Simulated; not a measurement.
MoCp2(NMe) (C11H13MoN). Total charge 0; singlet. Geometry PBE-D4/def2-SVP, basis def2-TZVP.

```xyz
26

Mo    0.1082    0.0648    0.0797
C    -1.6930   -1.6116   -0.3495
C    -0.9608   -1.8731    0.8625
C     0.3822   -2.1918    0.4673
C     0.5087   -2.0095   -0.9503
C    -0.8063   -1.6922   -1.4426
H    -2.7540   -1.3418   -0.4019
H    -1.3873   -1.9578    1.8682
H     1.1964   -2.4682    1.1477
H     1.3951   -2.2110   -1.5621
H    -1.0591   -1.4955   -2.4909
C    -1.0399    1.3744   -1.8206
C     0.2569    1.8708   -1.4207
C     0.1158    2.3420   -0.0710
C    -1.1945    1.9968    0.4056
C    -1.9118    1.4498   -0.7233
H    -1.2770    0.9464   -2.8021
H     1.1177    2.0244   -2.0814
H     0.8998    2.8283    0.5183
H    -1.6302    2.2635    1.3752
H    -2.9482    1.0922   -0.6997
N     1.4686    0.2190    1.1575
C     2.5646    0.1186    2.0412
H     2.8128   -0.9484    2.2706
H     3.4813    0.5853    1.6107
H     2.3539    0.6245    3.0116
```

```
run  HOMO (eV)  LUMO (eV)
  A      -4.99      -0.32
  B      -3.57      -1.29
  C      -4.81      -0.42
  D      -3.65      -1.38
  E      -3.85      -1.20
```

In the def2 sets Mo takes a core potential; there is no spin–orbit coupling.

Question: The runs used PBE, PBE0, r2SCAN, r2SCAN0, revPBE. Estimate which is which.

Answer: A r2SCAN0 (25 % exact exchange); B revPBE (0 % exact exchange); C PBE0 (25 % exact exchange); D PBE (0 % exact exchange); E r2SCAN (0 % exact exchange). Exact exchange lowers occupied and raises empty levels; among semilocal functionals meta-GGAs tend to open the gap a little, and such runs are hard to tell apart. The gap grows from 2.27 eV (PBE) to 4.67 eV (r2SCAN0). The restricted singlet is unstable towards broken spin symmetry in Hartree–Fock (as tested in another run); at r2SCAN0-D4/def2-TZVP, revPBE-D4/def2-TZVP, PBE0-D4/def2-TZVP, PBE-D4/def2-TZVP and others this wasn't settled.

Cost: 5 timed runs behind this (inputs of 26 atoms) took 11 to 31 s of wall time each (median 22 s), on 6 threads of Arm Neoverse V2. Among them: PBE-D4/def2-TZVP single point, 11 s; revPBE-D4/def2-TZVP single point, 11 s; PBE0-D4/def2-TZVP single point, 22 s; r2SCAN0-D4/def2-TZVP single point, 31 s. Launch command: `dft run in.yaml --threads 6 --pin off --events-out ev --progress --plain --max-ram 7833MiB`. Each time covers all that its run computed. The hosts were shared, and the program was a development build.
